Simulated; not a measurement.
The multiplicity was assumed; other spin states weren't computed.

Cartesian coordinates (Å):
```xyz
22

Cu     1.4736     0.0006     0.0165
Cu    -1.4735    -0.0005    -0.0168
O     -0.0027     1.2524     0.1983
O      0.0028    -1.2524    -0.1984
H      0.0040     2.0129    -0.4044
H     -0.0036    -2.0130     0.4042
N      2.8359     1.4724     0.3528
H      3.1818     1.9432    -0.4913
H      2.3771     2.1975     0.9154
H      3.6715     1.1935     0.8784
N      2.8443    -1.4703    -0.2885
H      3.1711    -1.9408     0.5632
H      2.3992    -2.1956    -0.8617
H      3.6915    -1.1906    -0.7947
N     -2.8442     1.4711     0.2844
H     -3.1699     1.9401    -0.5687
H     -3.6922     1.1926     0.7900
H     -2.3997     2.1974     0.8567
N     -2.8360    -1.4733    -0.3485
H     -3.1801    -1.9428     0.4970
H     -3.6727    -1.1953    -0.8727
H     -2.3783    -2.1991    -0.9110
```
Charge +2, spin multiplicity 3.

What highest occupied spin orbital and total energy does PBE0-D3(BJ)/def2-TZVP // r2SCAN-D4/def2-SVP give?


```
Item                                  Result
-----------------------------  -------------
highest occupied spin orbital      -14.65 eV
total energy                   -3657.8229 Ha
```
